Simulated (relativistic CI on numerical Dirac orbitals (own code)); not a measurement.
Sensitivity of the levels of Mt XLI to α and to the nuclear radius

These numbers are calculated, not measured: Dirac-Coulomb-Breit CI, orbitals from a KLI potential per configuration, derivatives by finite differences, unscaled Slater integrals, QED left out (own radial code, finite nucleus).

CI space (outside the closed core [Kr] 4d10 4f14): 5s2 5p6 5d, 5s2 5p6 5f, 5s2 5p5 5d2, 5s2 5p5 5d 5f, 5s2 5p6 6s, 5s 5p6 5d2, 5s2 5p6 6p. Double excitations out of closed p, d and f shells are left out; levels of such configurations are missing from the list, as are those of other unlisted configurations, and high levels can miss mixing partners.

With x = (α/α₀)² − 1 an excitation energy changes as ω = ω₀ + qx; K = 2q/ω₀ is the relative enhancement. Terms are leading LS components, so labels can repeat. The field-shift factor is F = δν/δ⟨r²⟩ for the transition from the lowest level.

Lowest level 5s2 5p6 5d 2D_3/2.

```tsv
Level	ω₀ (cm⁻¹)	q (cm⁻¹)	F (GHz/fm²)
5s2 5p6 5d 2D_5/2	284633	291000	87.8
5s2 5p5 5d2 4D°_3/2	1242425	83260	199
5s2 5p5 5d2 4D°_1/2	1252447	96450	202
5s2 5p5 5d2 4F°_5/2	1269141	87460	201
5s2 5p5 5d2 2G°_7/2	1279147	82110	200
5s2 5p5 5d2 2P°_3/2	1333135	90840	205
5s2 5p5 5d2 4D°_5/2	1506913	371700	285
5s2 5p5 5d2 4G°_9/2	1530705	372300	287
5s2 5p5 5d2 4F°_7/2	1535035	376000	288
5s2 5p5 5d2 4D°_3/2	1548094	378400	286
5s2 5p5 5d2 4P°_5/2	1551048	376600	288
5s2 5p5 5d2 2H°_11/2	1561481	373600	290
5s2 5p5 5d2 2G°_7/2	1564570	372500	288
```

At this charge energies of transitions that change n are usually good to better than 1 %, and those within a shell (Δn = 0) to a few per cent.

Q: Which transition from the lowest level has the largest |K|?

A: 5s2 5p6 5d 2D_5/2 at 284633 cm⁻¹, K = 2.05.
